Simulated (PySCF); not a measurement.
**Magnetisability: `C[C](C)(C)[GaH][Cl]`, C4H10ClGa**

Cartesian coordinates in Å; atom numbers follow the order of the lines, from 1:
```xyz
16

C     0.2218    1.4873   -0.1190
C    -0.0684   -0.0137   -0.0536
C    -0.6176   -0.3723    1.3292
C    -1.0552   -0.4194   -1.1455
Ga    1.6548   -0.9726   -0.2848
Cl    3.1528   -0.3491    1.1587
H    -0.7069    2.0618    0.0575
H     0.6100    1.7964   -1.1039
H     0.9539    1.7956    0.6436
H     0.0912   -0.1145    2.1319
H    -1.5534    0.1858    1.5211
H    -0.8583   -1.4447    1.4200
H    -0.6827   -0.1767   -2.1540
H    -2.0146    0.1152   -1.0154
H    -1.2789   -1.4984   -1.1250
H     2.1422   -2.0726   -1.2860
```

Theory: PySCF 2.14.0, GIAO B97-2/pcSseg-1 magnetisability, rotational g tensor and spin-rotation constants, non-relativistic, gas phase. Geometry: PBE0-D3(BJ)/def2-SVP.

The calculation is non-relativistic, which matters for the atoms heavier than Zn.

(1) What are the magnetisability and the molar susceptibility?

(2) Split it along the inertial axes a, b, c into diamagnetic and paramagnetic parts about the centre of mass, with the quadrupole moment.

(3) And the rotational g tensor?

Answers

(1) Isotropic -1541 × 10⁻³⁰ J/T², or -92.8 × 10⁻⁶ cm³/mol; principal values -1625, -1505, -1493 × 10⁻³⁰ J/T², anisotropy 127 × 10⁻³⁰ J/T² (root of half the summed squared differences of the principal values). The susceptibility is in cgs units.

(2) 
```
axis  χ (10⁻⁶ cm³/mol)  diamagnetic (10⁻⁶ cm³/mol)  paramagnetic (10⁻⁶ cm³/mol)  summed x² of all electrons (Å²)  quadrupole Θ (D Å)
   a             -89.9                      -525.7                        435.8                            204.4               -6.11
   b             -90.6                     -1069.7                        979.1                             76.2               -0.01
   c             -97.9                     -1190.7                       1092.8                             47.7               +6.12
```
Anisotropies 2χaa − χbb − χcc = +8.7 and 2χbb − χaa − χcc = +6.5 × 10⁻⁶ cm³/mol. Θ is traceless in Buckingham's convention.

(3) 
```
axis  rotational constant (GHz)        g  nuclear part  electronic part
   a                     3.0647  -0.0142        0.6133          -0.6274
   b                     1.2556  -0.0075        0.5700          -0.5775
   c                     1.1063  -0.0047        0.5632          -0.5679
```
Asymmetric top; isotopes 12C, 35Cl, 69Ga, 1H; no vibrational averaging.

The PySCF run behind this (16 atoms in its input) took 38 s on one thread of Intel Xeon Platinum 8488C, with a peak memory of 0.88 GiB. The host was shared with other jobs.
